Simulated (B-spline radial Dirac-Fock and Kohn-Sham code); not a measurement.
# Auger decay of the N5 hole in Md⁺

System: mendelevium as Md⁺ in the configuration 1s2 2s2 2p6 3s2 3p6 3d10 4s2 4p6 4d10 4f14 5s2 5p6 5d10 5f13 6s2 6p6 6d1 (an excited configuration).

Input of the calculation (task.json; shells as n, l, electrons):

```json
{"items": [{
  "Z": 101,
  "q": 1,
  "cfg": [[1, 0, 2], [2, 0, 2], [2, 1, 6], [3, 0, 2], [3, 1, 6], [3, 2, 10], [4, 0, 2], [4, 1, 6], [4, 2, 10], [4, 3, 14], [5, 0, 2], [5, 1, 6], [5, 2, 10], [5, 3, 13], [6, 0, 2], [6, 1, 6], [6, 2, 1]],
  "A": 258,
  "rrms": 5.8921,
  "do": ["binding", "quiet", "decay"],
  "holes": ["K", "L1", "L2", "L3", "M1", "M2", "M3", "M4", "M5", "N1", "N2", "N3", "N4", "N5", "N6", "N7"]
}]}
```

Run with: `python xray_run.py task.json out`

Method: one-electron (LDA, Dirac) transition rates at Dirac-Fock energies. Computed with a radial finite-basis atomic code. Kinetic energies are configuration averages from the vacuum level; the two-hole energies are estimated from single-hole states.

```
transition  kinetic energy (eV)  width (meV)  share (%)
   N5-N7O2                    –          981       14.2
   N5-N6O3                    –          111        1.6
   N5-N7O3                    –          851       12.3
   N5-N6O4                    –         57.5        0.8
   N5-N6O5                    –          760       11.0
   N5-N7O4                    –          861       12.5
   N5-O1O3                250.7         22.8        0.3
   N5-N7O5                    –         1480       21.5
   N5-O2O3                334.5         25.2        0.4
   N5-N7P1                    –          175        2.5
   N5-N7P2                    –          152        2.2
   N5-O1O5                391.5         95.8        1.4
   N5-N7P3                    –          109        1.6
   N5-N7O6                    –         80.5        1.2
   N5-N7O7                    –          131        1.9
   N5-O2O5                476.8         92.5        1.3
   N5-O1O6                532.9         22.8        0.3
   N5-O1O7                535.4         35.3        0.5
   N5-O3O5                580.9          118        1.7
   N5-O4O5                706.3          121        1.8
   N5-O5O5                722.0          134        1.9
   N5-O5O6                863.3         95.0        1.4
   N5-O5O7                866.3          113        1.6
```

A dash stands for an energy that rests on an unreliable hole state.

Coster-Kronig rates are the weakest part of this model and often come out 1.5 to 2.5 times too large. The listed channels hold 96 % of the non-radiative rate. Summed by principal shells, of 6.90 eV in all: NNO 77.4 %, NOO 14.5 %, NNP 7.1 %, NOP 1.0 %.
